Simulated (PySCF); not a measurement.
H₆O₂Si₂. Atoms are numbered in the order given.

```xyz
10

Si     1.1230     0.2084    -0.5779
O      1.9770    -0.0290     0.8421
O     -0.4457    -0.3649    -0.4769
Si    -1.8654    -0.0158     0.3464
H      1.7415    -0.5292    -1.7289
H      1.1198     1.6924    -0.7718
H      2.1814    -0.9561     1.0559
H     -1.9890     1.4659     0.5879
H     -1.8921    -0.7327     1.6686
H     -3.0182    -0.4853    -0.4920
```
Charge 0, spin multiplicity 1.

Geometry: PBE-D3(BJ)/def2-SVP. One conformer was computed; it need not be the lowest.

Level of theory: PBE/def2-TZVP run with PySCF.

Atomic charges (e):

| atom | Löwdin | meta-Löwdin | Mulliken | IAO |
|---|---|---|---|---|
| Si1 | 0.03 | 1.00 | 0.43 | 1.13 |
| O2 | -0.13 | -0.72 | -0.48 | -0.77 |
| O3 | -0.02 | -0.79 | -0.34 | -0.85 |
| Si4 | 0.14 | 0.68 | 0.27 | 0.80 |
| H5 | -0.04 | -0.12 | -0.05 | -0.15 |
| H6 | -0.04 | -0.11 | -0.04 | -0.15 |
| H7 | 0.18 | 0.35 | 0.31 | 0.36 |
| H8 | -0.04 | -0.10 | -0.03 | -0.13 |
| H9 | -0.04 | -0.10 | -0.03 | -0.13 |
| H10 | -0.04 | -0.09 | -0.03 | -0.12 |

Give the Mayer and Wiberg (Löwdin basis) orders of the bonds. (The exact figures need the calculation; the answer reports its results.)


```tsv
bond	Mayer	Wiberg
Si1–O2	1.25	1.71
Si1–O3	1.15	1.57
O3–Si4	1.15	1.58
Si1–H5	0.92	0.93
Si1–H6	0.93	0.93
O2–H7	0.88	1.01
Si4–H8	0.93	0.96
Si4–H9	0.93	0.97
Si4–H10	0.94	0.97
```
